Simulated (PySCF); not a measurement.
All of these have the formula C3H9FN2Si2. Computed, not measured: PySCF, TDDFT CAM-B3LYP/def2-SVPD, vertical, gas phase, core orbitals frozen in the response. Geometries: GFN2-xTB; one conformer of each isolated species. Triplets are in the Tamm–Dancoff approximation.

A. `[H]/N=C\C=C/N([SiH3])[SiH2]F`
B. `N#C[SiH2]CCN[SiH2]F`
C. `C=C(F)CN1[SiH2]N[SiH2]1`

Lowest singlet levels (six at most, fewer where fewer were computed) with oscillator strengths:

1. 241 nm (f 0.009); 221 nm (f 0.003); 197 nm (f 0.036); 190 nm (f 0.021); 184 nm (f 0.022); 182 nm (f 0.025); T1 4.46 eV
2. 206 nm (f 0.013); 191 nm (f 0.004); 180 nm (f 0.010); 176 nm (f 0.009); 171 nm (f 0.001); 166 nm (f 0.000); T1 5.78 eV
3. 259 nm (f 0.024); 239 nm (f 0.455); 225 nm (f 0.004); 212 nm (f 0.004); 190 nm (f 0.021); 186 nm (f 0.006); T1 3.19 eV

Problem. Which spectrum belongs to which structure?

Solution. 1 = C, 2 = B, 3 = A.
- A: S1 at 4.78 eV, HOMO-1→LUMO (84%); Löwdin shares by element: HOMO carbon 43% or more, nitrogen 37% (atoms not listed hold the other 20%); LUMO carbon 53%, nitrogen 22% or more (atoms not listed hold the other 24%); HOMO -7.86 and LUMO -0.01 eV.
- B: S1 at 6.01 eV, HOMO→LUMO (34%), HOMO→LUMO+2 (28%), HOMO→LUMO+1 (28%); Löwdin shares by element: HOMO nitrogen 55% or more, carbon 15% or more, silicon 10% or more (atoms not listed hold the other 20%); LUMO carbon 25% or more, silicon 20% or more, nitrogen 15% or more (atoms not listed hold the other 40%); HOMO -8.74 and LUMO 0.49 eV.
- C: S1 at 5.15 eV, HOMO→LUMO (93%); Löwdin shares by element: HOMO nitrogen 63%, carbon 14% or more (atoms not listed hold the other 24%); LUMO silicon 38%, nitrogen 7% or more, hydrogen 7% or more (atoms not listed hold the other 47%); HOMO -8.09 and LUMO 0.34 eV.

Run times: 3 timed runs behind this (TDDFT CAM-B3LYP/def2-SVPD; inputs of 17 atoms) needed 71 s to 3.6 min of wall time each, on one thread of AMD EPYC or Arm Neoverse V2 (where recorded). Some hosts were shared with other jobs.
